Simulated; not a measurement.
`C=C[SiH](Cl)Br` + propane → `C=CCCC` + `Cl[SiH2]Br`  (formal exchange of groups at a C–Si bond)

Isolated molecules relaxed with PBE0-D4/def2-TZVP; ΔE leaves out vibrations. CCSD(T)/CBS adds triple-zeta CCSD(T) − MP2 to the extrapolated MP2 energy (def2 sets, frozen cores). DFT in def2-TZVPP. B3LYP here is the variant with VWN-RPA as its local correlation; programs differ in this. For Br outer-core shells are correlated without core-valence functions, which leaves a few kJ/mol of doubt a bond. Scalar relativity is left out up to krypton. One conformer a species, not always the lowest.

```tsv
level	ΔE (kJ/mol)	difference from CCSD(T)/CBS
B97M-V	44.0	2.4
B3LYP-D4	43.6	2.0
ωB97X-V	39.7	-1.9
revPBE	41.5	-0.1
PBE0	39.7	-1.9
B3LYP	40.0	-1.6
r2SCANh	42.4	0.8
BHLYP	38.9	-2.7
CAM-B3LYP	38.3	-3.3
LC-ωPBE	39.5	-2.1
CCSD/def2-SVP	31.7	-9.9
SCS-MP2/def2-TZVPP	40.8	-0.8
CCSD/def2-TZVPP	39.5	-2.1
CCSD(T)/def2-TZVPP	40.5	-1.1
HF/CBS(def2)	36.4	-5.2
CCSD/CBS(def2)	40.6	-1.0
CCSD(T)/CBS	41.6	0
```

Largest T1 diagnostic among the species: 0.009.

Leaving LDA and LC-ωPBE aside and taking each functional with its dispersion term where it has one, the values, not all of them listed here, spread over 4.9 kJ/mol, from ωB97X-V to BLYP-D4. LDA lies −4.9 kJ/mol from PBE without D4. The D4 term adds +3.6 kJ/mol with B3LYP and +1.9 kJ/mol with PBE0; it sums over pairs of atoms, weighted by their polarisabilities, and B3LYP, whose exchange is more repulsive, gets the larger term. In def2-TZVPP, CCSD(T) changes the Hartree–Fock value by +3.7 kJ/mol (the triples alone add +1.0 kJ/mol) and MP2 changes it by +6.3 kJ/mol.

CCSD(T)/CBS has its own doubt, a few kJ/mol and more with outer-core shells, so smaller differences from it don't rank the levels.

Wall-clock times of runs on species here (5 to 15 atoms): BLYP-D4/def2-TZVPP single point (4 runs), 1.4 to 11 s each on 2 to 4 threads; CCSD(T)/def2-SVP single point (4 runs), 1.1 to 29 s each on 2 to 4 threads; LC-wPBE/def2-TZVPP single point, 12 s on 2 threads; PBE0-D4/def2-TZVP vibrational analysis (3 runs), 38 s to 2.5 min each on 2 to 4 threads. The processor was Arm Neoverse V2 (where recorded). Some hosts were shared, and the program was a development build.
